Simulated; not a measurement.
Np2+, 91 electrons, occupied as [Xe] 4f14 5d10 5f5 6p6 6d2 (not the ground configuration). All-electron calculation, Dirac Kohn-Sham, PBEsol, spin-unpolarised, spherical densities, point nucleus; open shells fill j = l - 1/2 first. Program: a radial shooting solver on a logarithmic mesh with Libxc functionals.

Spin-orbit splittings of the eigenvalues, e(l+1/2) - e(l-1/2), with zeta = 2 splitting/(2l+1) and mean radii in bohr:

| shell | occ. | splitting (eV) | zeta (eV) | <r> j=l-1/2 | <r> j=l+1/2 |
|---|---|---|---|---|---|
| 2p | 6 | 4040 | 2694 | 0.04494 | 0.05531 |
| 3p | 6 | 933.6 | 622.4 | 0.1359 | 0.1546 |
| 3d | 10 | 188.2 | 75.28 | 0.1332 | 0.1387 |
| 4p | 6 | 244.8 | 163.2 | 0.3126 | 0.3494 |
| 4d | 10 | 44.85 | 17.94 | 0.3457 | 0.3567 |
| 4f | 14 | 11.80 | 3.370 | 0.3449 | 0.3503 |
| 5p | 6 | 58.77 | 39.18 | 0.6791 | 0.7586 |
| 5d | 10 | 8.727 | 3.491 | 0.8471 | 0.8751 |
| 5f | 5 | 1.004 | 0.2869 | 1.337 | 1.372 |
| 6p | 6 | 9.954 | 6.636 | 1.591 | 1.815 |
| 6d | 2 | 0.8103 | 0.3241 | 2.541 | 2.643 |
| 7p | 0 | 1.487 | 0.9911 | 3.981 | 4.459 |

Time and hardware: the calculation behind this took 0.23 s on one thread (processor not recorded).
